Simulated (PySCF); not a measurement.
PySCF input:

```python
from pyscf import gto, scf, dft

mol = gto.M(
    atom='''
    B    -0.00000000   -0.00000000   -0.84990570
    O     0.00000000    0.00000000    0.36417581
    H     0.00000000    0.00000000    1.33612203
    ''',
    basis='def2-tzvpd',
    charge=1,
    spin=1,
    symmetry='C2v',
    verbose=4,
)

mf = dft.UKS(mol, xc='tpss').density_fit(auxbasis='def2-universal-jkfit')
mf.grids.level = 3
mf.conv_tol = 1e-9
mf.max_cycle = 100
mf.max_memory = 1500
mf.kernel()
if not mf.converged:
    mf = mf.newton()
    mf.kernel(mf.make_rdm1())
mf.analyze()
```

**Question.** Predict the final energy.

**Answer.** -100.33743 Eh (TPSS/def2-TZVPD).
